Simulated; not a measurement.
All-electron atom: P2+ in [He] 2s2 2p5 3s2 3p1 4p1 (not the ground configuration). Method: scalar-relativistic Kohn-Sham, B86b exchange with PBE correlation, spin-unpolarised, spherical densities, point nucleus; computed with a radial shooting solver on a logarithmic mesh with Libxc functionals.

Local quantities along the radius. ELF = 1/(1 + alpha^2) is the electron localisation function; alpha = (tau - tau_W)/tau_unif compares the Pauli kinetic energy density with that of the uniform gas; s = |grad rho|/(2 (3 pi^2)^(1/3) rho^(4/3)) is the reduced gradient. tau is taken from the large components.

| r (bohr) | ELF | alpha | s |
|---|---|---|---|
| 0.003343 | 1.000 | 0.008470 | 0.4267 |
| 0.003799 | 1.000 | 0.008568 | 0.4233 |
| 0.004352 | 1.000 | 0.008707 | 0.4206 |
| 0.004947 | 1.000 | 0.008874 | 0.4190 |
| 0.005667 | 1.000 | 0.009095 | 0.4182 |
| 0.006441 | 1.000 | 0.009350 | 0.4183 |
| 0.00738 | 1.000 | 0.009682 | 0.4192 |
| 0.008388 | 1.000 | 0.01006 | 0.4209 |
| 0.009609 | 1.000 | 0.01055 | 0.4238 |
| 0.01092 | 1.000 | 0.01112 | 0.4274 |
| 0.01251 | 1.000 | 0.01185 | 0.4323 |
| 0.01422 | 1.000 | 0.01270 | 0.4382 |
| 0.01629 | 1.000 | 0.01382 | 0.4457 |
| 0.01852 | 1.000 | 0.01514 | 0.4544 |
| 0.02122 | 1.000 | 0.01693 | 0.4653 |
| 0.02411 | 1.000 | 0.01910 | 0.4776 |
| 0.02763 | 1.000 | 0.02211 | 0.4931 |
| 0.0314 | 0.999 | 0.02589 | 0.5104 |
| 0.03597 | 0.999 | 0.03137 | 0.5322 |
| 0.04088 | 0.999 | 0.03857 | 0.5565 |
| 0.04684 | 0.998 | 0.04955 | 0.5872 |
| 0.05324 | 0.996 | 0.06482 | 0.6213 |
| 0.06099 | 0.992 | 0.08964 | 0.6640 |
| 0.06932 | 0.984 | 0.1265 | 0.7107 |
| 0.07942 | 0.965 | 0.1906 | 0.7669 |
| 0.09026 | 0.922 | 0.2915 | 0.8237 |
| 0.1034 | 0.817 | 0.4734 | 0.8810 |
| 0.1175 | 0.637 | 0.7552 | 0.9173 |
| 0.1347 | 0.410 | 1.201 | 0.9095 |
| 0.153 | 0.260 | 1.687 | 0.8291 |
| 0.1753 | 0.199 | 2.009 | 0.6626 |
| 0.1993 | 0.218 | 1.894 | 0.4820 |
| 0.2283 | 0.323 | 1.447 | 0.3461 |
| 0.2595 | 0.492 | 1.016 | 0.3012 |
| 0.2973 | 0.670 | 0.7015 | 0.3234 |
| 0.3379 | 0.780 | 0.5310 | 0.3839 |
| 0.3871 | 0.839 | 0.4385 | 0.4742 |
| 0.44 | 0.857 | 0.4079 | 0.5803 |
| 0.5041 | 0.844 | 0.4306 | 0.7191 |
| 0.5729 | 0.780 | 0.5310 | 0.8788 |
| 0.6564 | 0.596 | 0.8241 | 1.070 |
| 0.746 | 0.309 | 1.496 | 1.214 |
| 0.8547 | 0.118 | 2.733 | 1.169 |
| 0.9714 | 0.086 | 3.259 | 0.8549 |
| 1.113 | 0.177 | 2.155 | 0.5312 |
| 1.265 | 0.469 | 1.065 | 0.4827 |
| 1.449 | 0.766 | 0.5526 | 0.6264 |
| 1.647 | 0.843 | 0.4313 | 0.8580 |
| 1.887 | 0.766 | 0.5535 | 1.184 |
| 2.145 | 0.440 | 1.128 | 1.556 |
| 2.457 | 0.085 | 3.275 | 1.880 |
| 2.793 | 0.018 | 7.358 | 1.702 |
| 3.199 | 0.017 | 7.606 | 0.9256 |
| 3.636 | 0.058 | 4.040 | 0.6221 |
| 4.166 | 0.174 | 2.177 | 0.8725 |
| 4.735 | 0.246 | 1.751 | 1.379 |
| 5.425 | 0.216 | 1.907 | 2.153 |
| 6.166 | 0.135 | 2.537 | 3.245 |
| 7.064 | 0.056 | 4.118 | 5.223 |
| 8.028 | 0.016 | 7.733 | 8.707 |
| 9.198 | 0.003 | 18.48 | 16.29 |
| 10.45 | 0.000 | 51.75 | 32.19 |

On this mesh the ELF has minima near r = 0.18, 0.97, 3.2 bohr, which separate the shells, and maxima near 0.44 (0.86), 1.6 (0.84), 4.7 (0.25).

Cost: the run behind this needed 0.11 s (wall time) on one thread (processor not recorded).
